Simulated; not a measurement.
`N=[C]([AlH2])[SiH3]` + `O[AsH2]` → `O[AsH][SiH3]` + `N=[CH][AlH2]`  (ligand exchange at the Si–C bond)

Computed with an electronic-structure code on PBE0-D4/def2-TZVP structures; ΔE is electronic, products minus reactants. CBS: MP2 limit from def2 TZ/QZ plus the TZ coupled-cluster correction, frozen cores. DFT in def2-TZVPP. For As outer-core shells are correlated without core-valence functions, which leaves a few kJ/mol of doubt a bond. Scalar relativity is left out up to krypton. One conformer a species, not always the lowest.

`N=[C]([AlH2])[SiH3]`:

Z-matrix (Å, degrees):
```
Si
C 1 1.891
H 1 1.490 2 108.5
H 1 1.484 2 112.0 3 -122.0
H 1 1.490 2 108.4 3 116.1
Al 2 1.989 1 125.5 3 -57.8
N 2 1.285 1 116.6 3 122.2
H 6 1.586 2 124.8 1 0.0
H 6 1.590 2 111.8 1 -180.0
H 7 1.028 2 111.9 1 180.0
```

`O[AsH2]`:

Cartesian coordinates in Å:
```
O 0.686 -0.668 0.564
As -0.580 0.079 -0.477
H 0.602 -1.622 0.487
H -1.048 1.102 0.556
H 0.341 1.109 -1.130
```

`O[AsH][SiH3]`:

Cartesian coordinates in Å:
```
O 1.289 0.390 -1.397
As 0.566 -1.048 -0.561
Si -0.654 0.236 1.018
H 2.175 0.148 -1.679
H -0.663 -1.181 -1.465
H -1.663 -0.659 1.646
H -1.332 1.390 0.375
H 0.282 0.724 2.063
```

`N=[CH][AlH2]`:

Cartesian coordinates in Å:
```
N 0.100 -1.489 -0.440
C -0.515 -0.479 0.043
Al 0.549 1.187 0.143
H -0.494 -2.323 -0.475
H -1.566 -0.566 0.367
H 2.058 1.153 -0.324
H -0.133 2.517 0.685
```

```csv
level,ΔE (eV)
PBE,-0.37
HF/def2-QZVPP,-0.36
```

Task: What does CCSD(T)/CBS give? (Estimate.)

Result: the program gave: -0.34 eV. The listed levels differ from it by -0.03, -0.02 eV.

Largest T1 diagnostic among the species: 0.013.

In def2-TZVPP, CCSD(T) changes the Hartree–Fock value by +0.05 eV (the triples alone add +0.02 eV) and MP2 changes it by +0.05 eV. Leaving LDA and LC-ωPBE aside and taking each functional with its dispersion term where it has one, the values, not all of them listed here, spread over 0.05 eV, from PBE0-D4 to CAM-B3LYP-D4. LDA lies +0.06 eV from PBE without D4.

CCSD(T)/CBS has its own doubt, a few kJ/mol and more with outer-core shells, so smaller differences from it don't rank the levels.

Wall-clock times of runs on species here (5 to 10 atoms): LC-wPBE/def2-TZVPP single point (4 runs), 1.1 to 3.1 s each; PBE0-D4/def2-TZVPP single point (4 runs), 1.1 to 3.5 s each; B3LYP-D4/def2-TZVPP single point (4 runs), 1.5 to 5.5 s each; MP2/def2-QZVPP single point (4 runs), 6.5 to 22 s each; CCSD(T)/def2-TZVPP single point (4 runs), 9 to 77 s each; PBE0-D4/def2-TZVP vibrational analysis (4 runs), 28 s to 2.3 min each. They ran on 2 threads of Arm Neoverse V1 or Arm Neoverse V2. The hosts were shared, and the program was a development build.
